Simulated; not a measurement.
Program: an electronic-structure code.

The input (input.yaml):

```yaml
crystal:
  periodic: [false, false, false]
  atoms:
    - { symbol: Ti, position_ang: [-0.420336, -0.035281, -0.066337] }
    - { symbol: O, position_ang: [-0.351264, 0.910213, 1.571832] }
    - { symbol: H, position_ang: [-0.646921, 1.839153, 1.632692] }
    - { symbol: O, position_ang: [1.247697, 0.052061, -0.680365] }
    - { symbol: H, position_ang: [1.995177, 0.172474, -0.039078] }
    - { symbol: O, position_ang: [-1.537919, 0.75974, -1.227794] }
    - { symbol: H, position_ang: [-2.40575, 0.435751, -1.529143] }
    - { symbol: O, position_ang: [-0.915202, -1.727132, 0.266696] }
    - { symbol: H, position_ang: [-0.405805, -2.554261, 0.205215] }
    - { symbol: Br, position_ang: [2.588167, 0.701248, 2.27337] }
    - { symbol: H, position_ang: [1.065455, 0.856533, 2.077714] }
basis:
  gaussian: { orbitals: def2-SVP }
hamiltonian:
  xc: pbe
neb:
  order_check: false
  images: 7
  f_tol: 0.05
  max_iterations: 8
  final_atoms:
    - { symbol: Ti, position: [0.94845661, 0.167259, -0.06964889] }
    - { symbol: O, position: [-1.77355073, -0.10462847, 1.95748796] }
    - { symbol: H, position: [-1.63654434, 0.53239408, 1.20906371] }
    - { symbol: O, position: [1.38619406, -0.45167968, -1.69050189] }
    - { symbol: H, position: [1.46952287, -1.3742452, -1.99214333] }
    - { symbol: O, position: [-0.54746722, 1.22837119, -0.14237416] }
    - { symbol: H, position: [-0.89410386, 1.68239033, -0.93194777] }
    - { symbol: O, position: [0.44459657, -1.12918642, 1.00268966] }
    - { symbol: H, position: [-0.43465456, -0.94883376, 1.49094525] }
    - { symbol: Br, position: [2.76937319, 1.39262681, 0.90774814] }
    - { symbol: H, position: [-1.51852359, 0.41603113, 2.74348332] }
  initial_path: idpp
```

Run as:

```bash
$ dft run input.yaml --threads 4 --pin off --max-ram 5120MiB --backend cpu --events-out ev --progress --plain --runs-dir out
```

Q: What happens when this is run?

A: The input was rejected before any iteration.

```
Error: 11 input errors — fix all and re-run
  1. invalid value for `neb.final_atoms`: atom 0 takes position alone, and under basis.gaussian position_ang alone
  2. invalid value for `neb.final_atoms`: atom 1 takes position alone, and under basis.gaussian position_ang alone
  3. invalid value for `neb.final_atoms`: atom 2 takes position alone, and under basis.gaussian position_ang alone
  4. invalid value for `neb.final_atoms`: atom 3 takes position alone, and under basis.gaussian position_ang alone
  5. invalid value for `neb.final_atoms`: atom 4 takes position alone, and under basis.gaussian position_ang alone
  6. invalid value for `neb.final_atoms`: atom 5 takes position alone, and under basis.gaussian position_ang alone
  7. invalid value for `neb.final_atoms`: atom 6 takes position alone, and under basis.gaussian position_ang alone
  8. invalid value for `neb.final_atoms`: atom 7 takes position alone, and under basis.gaussian position_ang alone
  9. invalid value for `neb.final_atoms`: atom 8 takes position alone, and under basis.gaussian position_ang alone
 10. invalid value for `neb.final_atoms`: atom 9 takes position alone, and under basis.gaussian position_ang alone
 11. invalid value for `neb.final_atoms`: atom 10 takes position alone, and under basis.gaussian position_ang alone
```

Run time: the PBE/def2-SVP path search behind this (11 atoms in its input) lasted 0.03 s of wall time on 4 threads of Arm Neoverse V1. The host was shared, so the time is rough. The program was a development build.
